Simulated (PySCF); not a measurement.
**Cf⁺ (californium, charge +1) across methods**

[Rn] 5f9 7s2, one real determinant (an excited configuration). Calculation: PySCF 2.14, in cc-pVDZ-X2C (9s8p6d4f1g, 100 functions); the spin-free X2C one-electron Hamiltonian (Gaussian nucleus).

| method | E (hartree) | mean ε 5f β (eV) | mean ε 7s α (eV) | mean ε 7s β (eV) | Σ⟨r²⟩ (bohr²) | ⟨S²⟩ |
| --- | --- | --- | --- | --- | --- | --- |
| r2SCAN | -32944.33 | -15.480 | -11.010 | -10.676 | 77.67 | 8.763 |
| UHF | -32935.23124 | -22.067 | -12.481 | -12.248 | 78.75 | 8.757 |
| LDA | -32926.56 | -15.110 | -11.249 | -10.967 | 77.15 | 8.753 |
| PBE0 | -32944.54 | -17.129 | -11.546 | -11.273 | 77.49 | 8.754 |
| PBE | -32945.60 | -15.100 | -10.976 | -10.679 | 77.39 | 8.754 |

⟨L²⟩ = 24.06 against 30 for a pure H term, so this real determinant mixes terms. Spin-orbit coupling, absent here, splits the open shell strongly.
